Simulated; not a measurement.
Start from `BB(C)F` and change one element to get `BB(C)Cl`.

PBE0-D4/def2-TZVP geometries, multiplicity 1.

```tsv
property	`BB(C)F`
LUMO energy (PBE0/def2-TZVPP) / eV	-1.96
HOMO energy (ωB97M-V/def2-TZVPP) / eV	-10.31
size of the dipole moment (B3LYP/def2-TZVPP) / D	1.16
size of the dipole moment (ωB97M-V/def2-TZVPP) / D	1.13
HOMO energy (PBE0/def2-TZVPP) / eV	-8.02
HOMO energy (PBE/def2-TZVPP) / eV	-6.60
```

Task: Give the same properties after the change, and the shifts. (An estimate is asked.)

Result: the program gave:
```
                                          property  `BB(C)Cl`  shift
                LUMO energy (PBE0/def2-TZVPP) / eV      -1.85   0.11
             HOMO energy (ωB97M-V/def2-TZVPP) / eV     -10.19   0.12
  size of the dipole moment (B3LYP/def2-TZVPP) / D       1.41   0.25
size of the dipole moment (ωB97M-V/def2-TZVPP) / D       1.43   0.30
                HOMO energy (PBE0/def2-TZVPP) / eV      -7.94   0.08
                 HOMO energy (PBE/def2-TZVPP) / eV      -6.63  -0.03
```

Dipoles are sizes alone; their direction can turn.

B3LYP here is the variant with VWN-RPA as its local correlation; programs differ in this.

Positive LUMOs are unbound, so they and the gaps depend on the basis.

Wall-clock times of runs on species here (9 atoms): PBE0-D4/def2-TZVPP single point (2 runs), 2 to 3.3 s each; PBE0-D4/def2-TZVP vibrational analysis (2 runs), 75 s to 2.2 min each. They ran on 2 threads of AMD EPYC 7B13 or Arm Neoverse V1. The hosts were shared, so the times are rough. The program was a development build.
